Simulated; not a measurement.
Steps of a relaxation of CH4ClFSSn, SMILES `FC[S][SnH2][Cl]` with RKS PBE-D4/def2-SVP.

```sh
$ dft run in.yaml --threads 4 --pin off --events-out ev --progress --plain --max-ram 10444MiB
```

```yaml
crystal:
  periodic: [false, false, false]
  atoms:
    - {symbol: F, position_ang: [-1.897100, -0.363700, 0.504300]}
    - {symbol: C, position_ang: [-1.061800, 0.574300, 1.057800]}
    - {symbol: S, position_ang: [0.469600, -0.264900, 1.445300]}
    - {symbol: Sn, position_ang: [1.152600, -0.659600, -0.861600]}
    - {symbol: Cl, position_ang: [1.366700, 1.379700, -1.985800]}
    - {symbol: H, position_ang: [-1.499600, 0.997300, 1.991200]}
    - {symbol: H, position_ang: [-0.845600, 1.419200, 0.361600]}
    - {symbol: H, position_ang: [-0.168100, -1.558400, -1.635300]}
    - {symbol: H, position_ang: [2.571800, -1.570300, -0.894600]}
basis:
  gaussian: {orbitals: def2-SVP}
hamiltonian: {xc: pbe, dispersion: d4}
relax: {f_tol: 0.03, max_steps: 200}
```

Positions (Å) and forces (eV/Å) along the path, 9 of 9 steps:

```xyz
9
step=1 energy=-32985.4395 eV
F    -1.897   -0.364    0.504   -0.792    0.332   -0.319
C    -1.062    0.574    1.058   -0.082    0.169   -0.102
S     0.470   -0.265    1.445    1.171    0.018    0.551
Sn    1.153   -0.660   -0.862   -1.115   -0.980   -0.020
Cl    1.367    1.380   -1.986    0.065    0.488   -0.193
H    -1.500    0.997    1.991    0.054   -0.177    0.018
H    -0.846    1.419    0.362   -0.305   -0.146   -0.097
H    -0.168   -1.558   -1.635    0.436    0.395    0.125
H     2.572   -1.570   -0.895    0.567   -0.098    0.038
9
step=2 energy=-32985.5681 eV
F    -1.991   -0.268    0.514   -0.008    0.081   -0.006
C    -1.078    0.596    1.084   -0.299    0.393   -0.157
S     0.515   -0.201    1.417    0.287   -0.279    0.059
Sn    1.112   -0.823   -0.882    0.563    0.340    0.162
Cl    1.339    1.285   -1.975    0.011    0.053   -0.025
H    -1.468    0.963    2.063    0.109   -0.164   -0.029
H    -0.941    1.482    0.417    0.005   -0.220   -0.004
H    -0.122   -1.543   -1.802   -0.170   -0.297   -0.038
H     2.722   -1.537   -0.854   -0.497    0.093    0.040
9
step=3 energy=-32985.6099 eV
F    -1.976   -0.274    0.487    0.035    0.036   -0.027
C    -1.053    0.579    1.057   -0.276    0.310    0.127
S     0.525   -0.240    1.444    0.122   -0.103   -0.117
Sn    1.099   -0.757   -0.872    0.169    0.016    0.000
Cl    1.322    1.356   -1.971   -0.032   -0.092    0.063
H    -1.445    0.955    2.030    0.014   -0.059   -0.043
H    -0.888    1.446    0.376    0.017   -0.127    0.015
H    -0.137   -1.580   -1.738   -0.012   -0.019    0.016
H     2.642   -1.532   -0.829   -0.037    0.038   -0.033
9
step=4 energy=-32985.6202 eV
F    -1.993   -0.218    0.466   -0.068   -0.014   -0.070
C    -1.060    0.598    1.065   -0.073    0.170    0.095
S     0.501   -0.278    1.432    0.070   -0.030   -0.013
Sn    1.103   -0.772   -0.878    0.110    0.031   -0.030
Cl    1.285    1.341   -1.977   -0.037   -0.062    0.054
H    -1.447    0.944    2.051    0.040   -0.010   -0.082
H    -0.862    1.470    0.402   -0.012   -0.070    0.062
H    -0.105   -1.632   -1.746   -0.023   -0.024   -0.002
H     2.666   -1.500   -0.833   -0.007    0.009   -0.016
9
step=5 energy=-32985.6256 eV
F    -2.000   -0.113    0.388    0.025    0.048    0.019
C    -1.050    0.629    1.056    0.119   -0.043   -0.020
S     0.474   -0.343    1.419   -0.119    0.052    0.058
Sn    1.119   -0.811   -0.881   -0.122    0.097   -0.018
Cl    1.114    1.347   -1.911    0.041   -0.106    0.009
H    -1.441    0.934    2.054    0.030    0.013   -0.103
H    -0.783    1.517    0.437   -0.040   -0.096    0.104
H    -0.051   -1.731   -1.748    0.027   -0.007   -0.010
H     2.707   -1.474   -0.832    0.039    0.042   -0.039
9
step=6 energy=-32985.6307 eV
F    -1.999   -0.095    0.374    0.032    0.047    0.024
C    -1.050    0.630    1.062    0.119   -0.078   -0.007
S     0.460   -0.359    1.434   -0.114    0.060    0.003
Sn    1.106   -0.813   -0.871   -0.016    0.043   -0.062
Cl    1.124    1.325   -1.934   -0.004   -0.042    0.028
H    -1.449    0.929    2.057    0.006    0.024   -0.070
H    -0.768    1.520    0.457   -0.039   -0.052    0.070
H    -0.047   -1.745   -1.748    0.012   -0.008    0.014
H     2.711   -1.438   -0.848    0.003    0.007   -0.001
9
step=7 energy=-32985.6329 eV
F    -2.005   -0.069    0.367    0.020    0.013   -0.001
C    -1.044    0.632    1.063    0.048   -0.013    0.004
S     0.443   -0.382    1.433   -0.056    0.026    0.003
Sn    1.102   -0.818   -0.874   -0.004    0.021   -0.023
Cl    1.098    1.321   -1.930   -0.008   -0.018    0.018
H    -1.446    0.935    2.056    0.019    0.012   -0.041
H    -0.746    1.522    0.467   -0.025   -0.034    0.040
H    -0.030   -1.771   -1.754    0.000   -0.007    0.003
H     2.718   -1.417   -0.845    0.007    0.001   -0.003
9
step=8 energy=-32985.6341 eV
F    -2.004   -0.025    0.338    0.052    0.020    0.020
C    -1.033    0.639    1.060   -0.015    0.009   -0.013
S     0.418   -0.419    1.437   -0.030    0.012   -0.015
Sn    1.096   -0.830   -0.871    0.007   -0.001   -0.007
Cl    1.034    1.316   -1.908    0.001   -0.009    0.006
H    -1.442    0.941    2.048    0.009    0.001   -0.013
H    -0.704    1.530    0.482   -0.018   -0.039    0.020
H    -0.007   -1.813   -1.757    0.006    0.004    0.007
H     2.729   -1.384   -0.847   -0.011    0.004   -0.004
9
step=9 energy=-32985.6342 eV
F    -2.001   -0.024    0.336    0.005   -0.001   -0.004
C    -1.033    0.639    1.061   -0.017    0.013   -0.017
S     0.416   -0.417    1.437    0.016   -0.014    0.011
Sn    1.097   -0.831   -0.871   -0.004    0.000    0.004
Cl    1.037    1.313   -1.907   -0.002    0.010   -0.006
H    -1.445    0.940    2.048    0.006   -0.002    0.010
H    -0.706    1.531    0.486    0.001   -0.004   -0.004
H    -0.007   -1.814   -1.753   -0.001   -0.002   -0.001
H     2.730   -1.384   -0.854   -0.004   -0.001    0.006
```

Run time 23 s (4 threads of an Arm Neoverse N1 on a shared host); peak host memory 0.19 GiB.
